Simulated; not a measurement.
Reactions of `OC(O)(O)[SiH3]`.

Calculated with an electronic-structure code (gas phase, PBE0-D4/def2-TZVP geometries, no zero-point term in ΔE). CBS: MP2 limit from def2 TZ/QZ plus the TZ coupled-cluster correction, frozen cores. This one scheme is used for every species, atoms too. Functionals use def2-TZVPP. No spin–orbit coupling; open shells (•) take unrestricted orbitals. Spin–orbit coupling would lower the free atoms: a little for C, O, Si. One conformer a species, not always the lowest.

| reaction | CCSD/CBS(def2) (eV) | ωB97X-V (eV) | PBE-D4 (eV) |
| --- | --- | --- | --- |
| `OC(O)(O)[SiH3]` + `C[NH][AlH][Cl]` → `[SiH3][NH][AlH][Cl]` + `CC(O)(O)O` | -1.52 | -1.44 | -1.26 |
| `OC(O)(O)[SiH3]` → C• + 6 H• + 3 O• + Si• | 39.94 | 40.65 | 41.34 |
| `OC(O)(O)[SiH3]` + CH₄ → `CC(O)(O)O` + SiH₄ | -0.05 | -0.04 | 0.08 |
| `OC(O)(O)[SiH3]` + `C=CN(C)[SiH2]Cl` → `C=CN([SiH3])[SiH2]Cl` + `CC(O)(O)O` | -1.16 | -1.09 | -0.92 |
| `OC(O)(O)[SiH3]` → `OCO[SiH2]O` | -2.73 | -2.58 | -2.38 |
| `OC(O)(O)[SiH3]` + `NC[SiH2]S` → `NC[SiH2]S[SiH3]` + `OC(O)O` | -0.99 | -0.96 | -0.99 |
| `OC(O)(O)[SiH3]` + H₂ → `OC(O)[SiH3]` + H₂O | -0.60 | -0.45 | -0.45 |

**Question.** Give the CCSD(T)/CBS values in the same order. (An estimate is asked.)

**Answer.** Computed: -1.50, 40.64, -0.03, -1.14, -2.68, -0.99, -0.55 eV.

Largest T1 diagnostic: 0.012, for `OC(O)(O)[SiH3]`.

Wall-clock times of runs on species here: PBE0-D4/def2-TZVP vibrational analysis (9 runs), 0.15 s to 4.2 min each. They ran on 2 threads of Arm Neoverse V1 or Arm Neoverse V2 (where recorded), plus one NVIDIA H100 GPU for one of the runs. Some shared hosts and GPUs; development build.
